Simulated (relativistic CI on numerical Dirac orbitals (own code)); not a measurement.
## How well does a small relativistic CI reproduce N3+?

Computed by Dirac-Coulomb-Breit CI, orbitals from a KLI potential per configuration, QED by a radiative potential, valence Slater integrals scaled by 0.85, configuration energies shifted to the measured levels that pair with them (semi-empirical) (own radial code, finite nucleus).

CI space (outside the closed core 1s2): 2s², 2s2p, 2p², 2s3s, 2s3p, 2s3d, 2p3s, 2p3p, 2s4s, 2p3d, 2s4p, 2s4d, 2s4f, 2s5s, 2s5p, 2s5d, 2s5g, 2s5f, 2s6s, 2s6p, 2s6d, 2p4s, 2p4p, 3s², 3s3p, 3p². Levels of other configurations are missing.

```tsv
Configuration	Term (tabulated)	J	Measured (cm⁻¹)	Computed	Error	Purity (%)
2s²	1S	0	0.0	0	0	94
2s2p	3P°	0	67209.2	67216	7	100
2s2p	3P°	1	67272.3	67275	3	100
2s2p	3P°	2	67416.3	67413	-3	100
2s2p	1P°	1	130693.9	128184	-2510	99
2p²	3P	0	175535.4	175537	2	100
2p²	3P	1	175608.1	175608	0	100
2p²	3P	2	175732.9	175725	-8	100
2p²	1D	2	188882.5	190635	1752	99
2p²	1S	0	235369.3	233384	-1985	94
2s3s	3S	1	377284.8	378074	789	98
2s3s	1S	0	388854.6	388065	-789	96
2s3p	1P°	1	404522.4	405721	1199	92
2s3p	3P°	0	405971.6	405971	-1	99
2s3p	3P°	1	405987.5	405988	1	98
2s3p	3P°	2	406022.8	406022	-1	99
2s3d	3D	1	420045.8	420046	0	99
2s3d	3D	2	420049.6	420049	-1	99
2s3d	1D	2	429159.6	429510	350	98
2p3s	3P°	0	465291.8	465293	1	99
2p3s	3P°	1	465371.0	465370	-1	99
2p3s	3P°	2	465536.6	465532	-4	99
2p3s	1P°	1	473029.3	473085	56	88
2p3p	1P	1	480884.2	482297	1412	100
2p3p	3D	2	484594.9	485780	1185	98
2p3p	3D	3	484746.2	485930	1183	98
2p3p	3P	0	494253.1	493741	-512	100
2p3p	3P	1	494309.2	493795	-515	100
2p3p	3P	2	494402.0	493884	-518	100
2s4s	1S	0	495057.7	495057	-1	80
2p3d	3F°	2	495406.2	497381	1975	90
2p3d	3F°	3	495482.6	497457	1974	90
2p3d	3F°	4	495585.7	497557	1972	90
2p3p	3S †	1	498045.5	488383	-9663	74
2p3p	1D	2	499705.9	500218	512	98
2s4p	3P° †	2	503680.4	503675	-5	67
2s4p	3P° †	1	503691.9	503690	-2	68
2s4p	3P° †	0	503699.8	503699	-1	68
2p3d	3D°	1	505554.0	505554	0	100
2p3d	3D°	2	505588.2	505587	-1	100
2p3d	3D°	3	505630.6	505630	0	100
2s4p	1P°	1	507027.9	507481	453	86
2p3d	3P° †	2	511509.3	511137	-372	66
2p3d	3P° †	1	511560.4	511186	-375	67
2p3d	3P° †	0	511591.2	511215	-377	67
2s4d	1D	2	514647.7	514648	0	99
2p3p	1S	0	515569.8	514697	-873	71
2s4f	3F°	2	516552.6	516553	0	90
2s4f	3F°	3	516560.8	516561	0	90
2s4f	3F°	4	516572.0	516573	1	90
2p3d	1P°	1	518610.5	520437	1827	89
2s4f	1F° †	3	521862.8	508354	-13509	56
2s5s	3S	1	544813.4	544692	-121	99
2s5s	1S	0	546731.3	546853	121	95
2s5p	1P°	1	550232.6	550233	0	97
2s5d	3D	3	552790.9	552545	-245	100
2s5d	1D	2	554300.7	554546	246	99
2s5g	1G	4	554339.1	554339	0	99
2s5f	1F°	3	554995.7	554996	0	98
2s6s	3S	1	570381.3	570377	-5	99
2s6s	1S	0	571172.1	571177	5	97
2s6p	1P°	1	572731.1	572731	0	89
2s6d	1D	2	575872.4	575872	0	99
2p4s	3P°	1	578045.4	578044	-2	99
2p4s	3P°	2	578210.6	578211	0	99
2p4s	1P°	1	580817.5	582482	1664	86
2p4p	1P	1	584661.6	584662	0	99
```

Measured levels from Moore, Selected Tables of Atomic Spectra, NSRDS-NBS 3, section 4; pairs were made by configuration, J and term (by the parent term or in order of energy where a name repeats, and in order of energy where the table uses no LS term). Purity is the weight of the leading LS term in the computed level. The table was read from a scan.

Mean error of the excited levels by configuration (cm⁻¹): 2s2p -626; 2p² -48; 2s3s 0; 2s3p 300; 2s3d 117; 2p3s 13; 2p3p -865 (234 without †); 2s4s -1; 2p3d 662 (1107 without †); 2s4p 111 (453 without †); 2s4d 0; 2s4f -3377 (0 without †); 2s5s 0; 2s5p 0; 2s5d 0; 2s5g 0; 2s5f 0; 2s6s 0; 2s6p 0; 2s6d 0; 2p4s 554; 2p4p 0. Over the 66 excited levels shown the mean absolute error is 774 cm⁻¹ and the largest 13509, and the median relative error of those above 1,000 cm⁻¹ is 0.0046 %. Of these pairs 8 are doubtful; for the other 58 the mean difference is 462 cm⁻¹ and the largest 2510. The shifts were fitted to measured levels, so these figures are no test of a prediction. Up to 584662 cm⁻¹ the extract of the source used here holds 68 excited levels; those that are not shown can miss by more.

† marks a pair whose pairing or tabulated value may be wrong. One reason is a purity under 70 % in a level that the table gives with an LS term; the others (energies in cm⁻¹) are:
- 2p3p 3S, J = 1 at 498045.5: the tabulated value was read from a scan.
- 2s4f 1F°, J = 3 at 521862.8: the computed level holds only 56 % of that term; the tabulated value was read from a scan.

Configurations with paired levels, all but the ground configuration, were shifted by the median error of the pairs that the fit used. It passed over far pairs, so a shift can rest on a single level. Where that level is wrongly paired or wrongly tabulated, the shifted configuration takes over the error and still seems to agree. The other configurations borrow a shift and can be off by several thousand cm⁻¹ or more.

Shifts applied (cm⁻¹), with the number of pairs in the last round of the fit: 2s2p -400 (4); 2p² -1846 (5); 2s3s 2075 (2); 2s3p 1145 (4); 2s3d 928 (3); 2p3s -265 (4); 2p3p 22 (8); 2s4s 939 (1); 2p3d 101 (10); 2s4p 361 (4); 2s4d 192 (1); 2s4f -1748 (3); 2s5s 50 (2); 2s5p -391 (1); 2s5d 321 (2); 2s5g -1751 (1); 2s5f -1995 (1); 2s6s -27 (2); 2s6p -317 (1); 2s6d -116 (1); 2p4s -1530 (3); 2p4p -1881 (1).

The calculation behind this took 1.3 s of wall time on one thread of Arm Neoverse V1. The host was shared, so the time is rough.
